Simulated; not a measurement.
`C#CNC` + `[CH3][Ge][NH2]` → `C[CH2][Ge][NH2]` + `C#CN`  (formal exchange of groups at a C–N bond)

Computed with an electronic-structure code on PBE0-D4/def2-TZVP structures; ΔE is electronic, products minus reactants. CBS: MP2 limit from def2 TZ/QZ plus the TZ coupled-cluster correction, frozen cores. This one scheme is used for every species. DFT in def2-TZVPP. B3LYP here is the variant with VWN-RPA as its local correlation; programs differ in this. HSE06 is defined as in plane-wave codes. For Ge outer-core shells are correlated without core-valence functions, which leaves a few kJ/mol of doubt a bond. Scalar relativity is left out up to krypton. Each species was taken in one conformer, which may not be the lowest.

```json
{"level": "LDA (SPW92)", "ΔE (kJ/mol)": "-14.3", "difference from CCSD(T)/CBS": "4.1"}
{"level": "PBE-D4", "ΔE (kJ/mol)": "-15.0", "difference from CCSD(T)/CBS": "3.4"}
{"level": "r2SCAN-D4", "ΔE (kJ/mol)": "-14.5", "difference from CCSD(T)/CBS": "3.9"}
{"level": "B97M-V", "ΔE (kJ/mol)": "-14.6", "difference from CCSD(T)/CBS": "3.8"}
{"level": "PBE0-D4", "ΔE (kJ/mol)": "-15.7", "difference from CCSD(T)/CBS": "2.7"}
{"level": "B3LYP-D4", "ΔE (kJ/mol)": "-13.3", "difference from CCSD(T)/CBS": "5.1"}
{"level": "r2SCANh-D4", "ΔE (kJ/mol)": "-14.8", "difference from CCSD(T)/CBS": "3.6"}
{"level": "r2SCAN0-D4", "ΔE (kJ/mol)": "-15.2", "difference from CCSD(T)/CBS": "3.2"}
{"level": "HSE06-D4", "ΔE (kJ/mol)": "-15.6", "difference from CCSD(T)/CBS": "2.8"}
{"level": "CAM-B3LYP-D4", "ΔE (kJ/mol)": "-12.4", "difference from CCSD(T)/CBS": "6.0"}
{"level": "ωB97X-V", "ΔE (kJ/mol)": "-13.8", "difference from CCSD(T)/CBS": "4.6"}
{"level": "ωB97M-V", "ΔE (kJ/mol)": "-15.4", "difference from CCSD(T)/CBS": "3.0"}
{"level": "B2PLYP", "ΔE (kJ/mol)": "-13.0", "difference from CCSD(T)/CBS": "5.4"}
{"level": "PBE-QIDH", "ΔE (kJ/mol)": "-16.2", "difference from CCSD(T)/CBS": "2.2"}
{"level": "PBE", "ΔE (kJ/mol)": "-13.2", "difference from CCSD(T)/CBS": "5.2"}
{"level": "revPBE", "ΔE (kJ/mol)": "-12.2", "difference from CCSD(T)/CBS": "6.2"}
{"level": "BLYP", "ΔE (kJ/mol)": "-9.2", "difference from CCSD(T)/CBS": "9.2"}
{"level": "r2SCAN", "ΔE (kJ/mol)": "-14.0", "difference from CCSD(T)/CBS": "4.4"}
{"level": "PBE0", "ΔE (kJ/mol)": "-14.0", "difference from CCSD(T)/CBS": "4.4"}
{"level": "B3LYP", "ΔE (kJ/mol)": "-10.3", "difference from CCSD(T)/CBS": "8.1"}
{"level": "r2SCANh", "ΔE (kJ/mol)": "-14.3", "difference from CCSD(T)/CBS": "4.1"}
{"level": "r2SCAN0", "ΔE (kJ/mol)": "-14.6", "difference from CCSD(T)/CBS": "3.8"}
{"level": "HSE06", "ΔE (kJ/mol)": "-14.0", "difference from CCSD(T)/CBS": "4.4"}
{"level": "BHLYP", "ΔE (kJ/mol)": "-10.6", "difference from CCSD(T)/CBS": "7.8"}
{"level": "CAM-B3LYP", "ΔE (kJ/mol)": "-10.6", "difference from CCSD(T)/CBS": "7.8"}
{"level": "LC-ωPBE", "ΔE (kJ/mol)": "-14.6", "difference from CCSD(T)/CBS": "3.8"}
{"level": "RPA@PBE/def2-TZVPP", "ΔE (kJ/mol)": "-15.6", "difference from CCSD(T)/CBS": "2.8"}
{"level": "HF/def2-SVP", "ΔE (kJ/mol)": "-5.7", "difference from CCSD(T)/CBS": "12.7"}
{"level": "MP2/def2-SVP", "ΔE (kJ/mol)": "-15.2", "difference from CCSD(T)/CBS": "3.2"}
{"level": "CCSD/def2-SVP", "ΔE (kJ/mol)": "-13.2", "difference from CCSD(T)/CBS": "5.2"}
{"level": "CCSD(T)/def2-SVP", "ΔE (kJ/mol)": "-13.6", "difference from CCSD(T)/CBS": "4.8"}
{"level": "HF/def2-TZVPP", "ΔE (kJ/mol)": "-8.5", "difference from CCSD(T)/CBS": "9.9"}
{"level": "MP2/def2-TZVPP", "ΔE (kJ/mol)": "-18.3", "difference from CCSD(T)/CBS": "0.1"}
{"level": "SCS-MP2/def2-TZVPP", "ΔE (kJ/mol)": "-16.0", "difference from CCSD(T)/CBS": "2.4"}
{"level": "CCSD/def2-TZVPP", "ΔE (kJ/mol)": "-16.5", "difference from CCSD(T)/CBS": "1.9"}
{"level": "HF/def2-QZVPP", "ΔE (kJ/mol)": "-8.0", "difference from CCSD(T)/CBS": "10.4"}
{"level": "MP2/def2-QZVPP", "ΔE (kJ/mol)": "-18.9", "difference from CCSD(T)/CBS": "-0.5"}
{"level": "SCS-MP2/def2-QZVPP", "ΔE (kJ/mol)": "-16.6", "difference from CCSD(T)/CBS": "1.8"}
{"level": "MP2/CBS(def2)", "ΔE (kJ/mol)": "-19.7", "difference from CCSD(T)/CBS": "-1.3"}
{"level": "CCSD/CBS(def2)", "ΔE (kJ/mol)": "-17.9", "difference from CCSD(T)/CBS": "0.5"}
{"level": "CCSD(T)/CBS", "ΔE (kJ/mol)": "-18.4", "difference from CCSD(T)/CBS": "0"}
```

Largest T1 diagnostic among the species: 0.014.

Leaving LDA and LC-ωPBE aside and taking each functional with its dispersion term where it has one, the values spread over 3.8 kJ/mol, from PBE-QIDH to CAM-B3LYP-D4. In def2-TZVPP, CCSD(T) changes the Hartree–Fock value by −8.5 kJ/mol (the triples alone add −0.5 kJ/mol) and MP2 changes it by −9.8 kJ/mol. At CCSD(T), def2-SVP lies +4.8 kJ/mol from the extrapolated value and def2-TZVPP +1.4 kJ/mol.

CCSD(T)/CBS has its own doubt, a few kJ/mol and more with outer-core shells, so smaller differences from it don't rank the levels.

Wall times of runs on species here (6 to 11 atoms): HSE06-D4/def2-TZVPP single point, 0.6 s on 2 threads; CAM-B3LYP-D4/def2-TZVPP single point (4 runs), 0.65 to 3.1 s each on 2 to 4 threads; r2SCANh-D4/def2-TZVPP single point (4 runs), 0.9 to 4.4 s each on 2 to 4 threads; wB97X-V/def2-TZVPP single point (4 runs), 1.6 to 7.5 s each on 2 to 4 threads; CCSD(T)/def2-TZVPP single point (4 runs), 3.3 to 39 s each on 2 to 4 threads, plus one NVIDIA H100 GPU for one of the runs; CCSD(T)/def2-QZVPP single point (2 runs), 14 s to 2.9 min each on 2 threads, plus one NVIDIA H100 GPU for one of the runs. They ran on AMD EPYC 7R13 or Intel Xeon 6975P-C (where recorded). Some hosts and some GPUs were shared, so the times are rough. The program was a development build.
